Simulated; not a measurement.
Q: All-electron atom: Fr5+ in [Hg] 6p2. Method: scalar-relativistic Kohn-Sham, PBE, spin-unpolarised, spherical densities, point nucleus; computed with a radial shooting solver on a logarithmic mesh with Libxc functionals. Some entries of the table are withheld. Estimate them.

orbital,occ.,eigenvalue (Ry),<r> (bohr),r(max) (bohr)
1s,2,-7458.309,0.01479,0.008941
2s,2,-1367.669,0.06218,0.05249
2p,6,-1156.148,0.05719,0.04426
3s,2,(1),0.1604,0.1482
3p,6,-280.7954,0.1635,0.1497
3d,10,-224.7812,0.1484,0.1221
4s,2,-85.37982,0.3500,0.3315
4p,6,-65.88535,0.3750,0.3519
4d,10,-44.81210,(2),0.3561
4f,14,-21.93800,0.3970,0.3142
5s,2,-20.25627,0.7490,0.7034
5p,6,-14.49375,0.8457,0.7821
5d,10,-8.14218,1.022,0.9047
6s,2,-5.71652,1.652,1.534
6p,2,-4.28498,1.953,1.803
5f,0,-2.83084,1.736,(3)
7s,0,(4),3.222,3.155

A: 
(1) 3s eigenvalue (Ry): -340.3799
(2) 4d <r> (bohr): 0.3913
(3) 5f r(max) (bohr): 1.377
(4) 7s eigenvalue (Ry): -2.53936

Cost: the run behind this needed 0.2 s of wall time on one thread (processor not recorded).
